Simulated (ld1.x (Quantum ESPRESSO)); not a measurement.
PBE ultrasoft dataset for phosphorus (P), scalar-relativistic all-electron reference.

```json
{
  "Element": "P (Z = 15)",
  "Generator": "ld1.x (Quantum ESPRESSO) 7.5",
  "Type": "ultrasoft",
  "Functional": "PBE",
  "Relativity": "scalar-relativistic",
  "Frozen core": "[Ne]",
  "Valence charge": "5",
  "Reference configuration": "3s2 3p3",
  "Partial waves": "3s (bound): rcut 1.05, rcutus 1.15 bohr; 3s channel at -0.4 Ry: rcut 1.05, rcutus 1.15 bohr; 3p (bound): rcut 1.05, rcutus 1.40 bohr; 3p channel at -0.05 Ry: rcut 1.05, rcutus 1.40 bohr; 3d channel at -0.15 Ry: rcut 1.25, rcutus 1.50 bohr; 3d channel at 0.8 Ry: rcut 1.25, rcutus 1.50 bohr",
  "Local potential": "all-electron potential smoothed inside 0.90 bohr (lloc = -1)",
  "Core correction": "none",
  "Augmentation charge": "built from norm-conserving waves at rcut, not smoothed further"
}
```

All-electron outer shells of the reference configuration (PBE, scalar-relativistic, ld1.x):

```csv
shell,level (eV),outermost node (bohr),outermost maximum (bohr)
2s,-173.99,0.14,0.42
2p,-124.49,–,0.36
3s,-13.97,0.65,1.58
3p,-5.51,0.64,1.83
```

Does this generation succeed?

No. ld1.x (Quantum ESPRESSO) 7.5 stopped with "run_pseudo: Errors in PS-KS equation": the pseudo-atom solver did not find the valence states with the expected number of nodes, which is the usual sign of a ghost state. Before that it printed "Warning: n=1, l=0 expected 0 nodes, found 1".

Run time: the run behind this lasted 0.75 s of wall time on one thread (processor not recorded).
